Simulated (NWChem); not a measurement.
```tsv
	SMILES	formula	geometry optimised at
A	[NH]=[Mo](=[O])([F])[Cl]	MoNHOClF	PBE0/def2-SVP
B	[O]=[W]([Cl])([Cl])([Cl])[Cl]	WOCl4	PBE0/def2-SVP
C	C=CBr	C2H3Br	B3LYP/6-31G* (spherical d)
D	[CH3][Bi]([CH3])[CH3]	C3H9Bi	PBE0/def2-SVP
```

Question: Rank by dipole moment, lowest first, as NWChem gives it at TPSS/def2-SVP; def2 core potentials past Kr.

Answer: D (0.19 D), B (0.54 D), C (1.40 D), A (1.80 D)
